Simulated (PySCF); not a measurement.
# Correlation energy of K⁻ (potassium, charge -1)

[Ar] 4s2, closed-shell 1S. All numbers are calculated (PySCF 2.14, scalar relativity by spin-free X2C-1e, in x2c-QZVPPall with one added diffuse shell each of s, p, d, f type (12s8p5d4f, 89 functions)). Frozen: [Ne]; 10 electrons correlated.

```csv
level,correlation energy (mhartree)
CCSD,-239.50
(T),-7.89
CCSD(T),-247.39
```

Diagnostics: T1 = 0.042, D1 = 0.1341, largest double amplitude 0.112.

T1 exceeds 0.03, a sign that the reference determinant is poor.

Cost of the coupled-cluster step: roughly 13 core-seconds, for 10 correlated electrons.

Iterations:

```
CC2 = 0
CCSD nocc = 5, nmo = 84
frozen orbitals [0, 1, 2, 3, 4]
max_cycle = 100
direct = 0
conv_tol = 1e-08
conv_tol_normt = 1e-06
diis_space = 8
diis_start_cycle = 0
Init t2, MP2 energy = -601.675394230841  E_corr(MP2) -0.214485750817352
Init E_corr(CCSD) = -0.214485750840352
cycle = 1  E_corr(CCSD) = -0.231403234471723  dE = -0.0169174836  norm(t1,t2) = 0.0886682
cycle = 2  E_corr(CCSD) = -0.236669179090517  dE = -0.00526594462  norm(t1,t2) = 0.0398744
cycle = 3  E_corr(CCSD) = -0.239272606603842  dE = -0.00260342751  norm(t1,t2) = 0.0251892
cycle = 4  E_corr(CCSD) = -0.239682993812852  dE = -0.000410387209  norm(t1,t2) = 0.00729475
cycle = 5  E_corr(CCSD) = -0.239422096076327  dE = 0.000260897737  norm(t1,t2) = 0.00361349
cycle = 6  E_corr(CCSD) = -0.239507149152002  dE = -8.50530757e-05  norm(t1,t2) = 0.00110705
cycle = 7  E_corr(CCSD) = -0.239510897648021  dE = -3.74849602e-06  norm(t1,t2) = 0.000369666
cycle = 8  E_corr(CCSD) = -0.239490966689502  dE = 1.99309585e-05  norm(t1,t2) = 0.000120949
cycle = 9  E_corr(CCSD) = -0.23949913663402  dE = -8.16994452e-06  norm(t1,t2) = 6.55984e-05
cycle = 10  E_corr(CCSD) = -0.239497671864736  dE = 1.46476928e-06  norm(t1,t2) = 1.91736e-05
cycle = 11  E_corr(CCSD) = -0.239497621338835  dE = 5.05259008e-08  norm(t1,t2) = 4.72357e-06
cycle = 12  E_corr(CCSD) = -0.23949761698456  dE = 4.35427538e-09  norm(t1,t2) = 1.13053e-06
cycle = 13  E_corr(CCSD) = -0.239497617276267  dE = -2.91706881e-10  norm(t1,t2) = 3.82148e-07
CCSD converged
E(CCSD) = -601.7004060972994  E_corr = -0.2394976172762667
CCSD(T) correction = -0.00788845056930714
```

This basis was not built for core-valence correlation, so the inner-shell part is incomplete.
